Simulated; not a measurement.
`N[SiH2][CH2][GeH3]`, relaxed with RKS PBE0-D4/def2-TZVP in the Gaussian-basis code of the program from a PBE-D4/def2-SVP geometry. The force threshold is 0.005 eV/Å; the program also tests the step.

Charge 0, multiplicity 1.

Start:

```xyz
13

N    -1.143    0.369    1.656
Si    0.507   -0.111    1.333
C     0.841   -0.732   -0.429
Ge   -0.172    0.302   -1.769
H    -1.473    1.267    1.296
H    -1.894   -0.324    1.621
H     1.351    1.113    1.569
H     0.872   -1.193    2.317
H     0.550   -1.799   -0.534
H     1.925   -0.662   -0.662
H    -0.111    1.818   -1.431
H     0.407    0.089   -3.196
H    -1.662   -0.136   -1.770
```

Task: How much energy does the relaxation release, and in how many steps? (Best estimate.)

Result: Computed: 5.19 kJ/mol, in 16 steps, 1 of them rejected.

Task: Which bonds change most? (Estimate.)

Result: the program gave: N1–Si2 from 1.748 to 1.718 Å; Si2–C3 from 1.898 to 1.872 Å; Si2–H8 from 1.507 to 1.489 Å; Si2–H7 from 1.505 to 1.488 Å.

Task: Give the relaxed structure. (Estimate.)

Result: Computed: 
```xyz
13

N    -1.159    0.274    1.697
Si    0.476   -0.075    1.301
C     0.778   -0.725   -0.428
Ge   -0.101    0.339   -1.815
H    -1.609    1.110    1.364
H    -1.826   -0.459    1.869
H     1.237    1.195    1.444
H     0.963   -1.081    2.285
H     0.424   -1.757   -0.519
H     1.855   -0.733   -0.626
H     0.119    1.842   -1.550
H     0.457    0.003   -3.210
H    -1.616    0.067   -1.814
```

Wall-clock time of a run on this molecule (13 atoms): PBE0-D4/def2-TZVP relaxation, 55 s. It ran on 4 threads of Arm Neoverse V2. The host was shared with other jobs. The program was a development build.
